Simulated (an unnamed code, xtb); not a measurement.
## Isomers of C4H7NSeSi in order of energy

6 gas-phase structures of C4H7NSeSi, from a drawn sample of its isomers (lower ones may exist). Each was relaxed with GFN2-xTB; where two conformers were screened, the lower at r2SCAN-D4/def2-SVP is listed:

A. `N#C/C=C\C[SiH2][SeH]`, a singlet
B. `[SiH3]Nc1cc[se]c1`, a singlet
C. `C#C[C@@H]1CN[SiH2][Se]1`, a singlet
D. `[SiH3]Cc1cc[se]n1`, a singlet
E. `C/C(=C\C#N)[SiH2][SeH]`, a singlet
F. `N[SiH2]c1cc[se]c1`, a singlet

Make a reasoned guess at their ranking by r2SCAN-D4/def2-SVP single-point energy.

Calculated order at r2SCAN-D4/def2-SVP: F (0.0), B (9.6), A (13.1), E (13.2), D (20.6), C (30.2) kcal/mol. Less than 1 kcal/mol parts A and E, so the order within that pair means little.

Energies above the lowest of each column, in kcal/mol; the last columns are at B3LYP-D3(BJ)/def2-SVP geometries and were run for some of them only (a dash: not run or not comparable):

| structure | GFN2-xTB | HF/STO-3G | r2SCAN-D4/def2-SVP | B3LYP-D3(BJ)/def2-SVP | CCSD(T)/def2-SVP + ΔMP2/def2-TZVPP |
| --- | --- | --- | --- | --- | --- |
| F | 15.8 | 0.0 | 0.0 | 0.0 | 0.0 |
| B | 0.0 | 6.3 | 9.6 | 9.4 | 15.3 |
| A | 28.8 | 2.3 | 13.1 | 8.4 | 13.6 |
| E | 28.1 | 0.9 | 13.2 | 8.4 | 13.7 |
| D | 13.0 | 7.6 | 20.6 | – | – |
| C | 16.5 | 12.0 | 30.2 | – | – |

CCSD(T)/def2-SVP + ΔMP2/def2-TZVPP puts F lowest of those it was run on; GFN2-xTB picks B. CCSD(T)/def2-SVP + ΔMP2/def2-TZVPP orders those it was run on as F (0.0), A (13.6), E (13.7), B (15.3) kcal/mol. Less than 1 kcal/mol parts A and E, so the order within that pair means little. Flexible structures stand in one conformer each, not always the lowest. Frequencies (GFN2-xTB) were run for A, B, E, F alone. The ΔMP2 step shifts differences by up to 11.7 kcal/mol, which makes them less sure. ΔMP2 is the change of the MP2 energy from the smaller to the larger basis.

Over these structures GFN2-xTB departs from r2SCAN-D4/def2-SVP by 12.9 kcal/mol on average once a common shift is removed. The r2SCAN-D4/def2-SVP energy: about 2.7 s on a shared host (unnamed code).

Hardware for the timed runs behind this: 4 threads of Arm Neoverse V1. The machines were shared with other jobs. The unnamed code was a development build.
